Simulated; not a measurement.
Q: Valence configurations of Rn II. Calculated with a radial shooting solver on a logarithmic mesh with Libxc functionals: Dirac Kohn-Sham, PBE, spin-unpolarised, spherical densities, finite nucleus; open shells are shared between the two j in proportion to 2j + 1; Fermi nuclear charge, rms radius 5.6915 fm. Order these by energy: [Xe] 4f14 5d10 6s1 6p6; [Xe] 4f14 5d9.5 6s2 6p5.5; [Hg] 6p5; [Xe] 4f14 5d9.5 6s1.5 6p6; [Xe] 4f13 5d10 6s2 6p6; [Xe] 4f14 5d9 6s2 6p6.

A: From the lowest, in eV above it: [Hg] 6p5 0.000; [Xe] 4f14 5d10 6s1 6p6 14.503; [Xe] 4f14 5d9.5 6s2 6p5.5 20.011; [Xe] 4f14 5d9.5 6s1.5 6p6 27.439; [Xe] 4f14 5d9 6s2 6p6 40.921; [Xe] 4f13 5d10 6s2 6p6 219.31. NIST lists [Hg] 6p5 as the ground configuration; this level of theory agrees among the configurations tried. The energies are those of spherical spin-averaged densities, not of single terms.

Timing: 6 timed runs behind this took 0.18 to 0.2 s of wall time each (median 0.2 s), on one thread (processor not recorded).
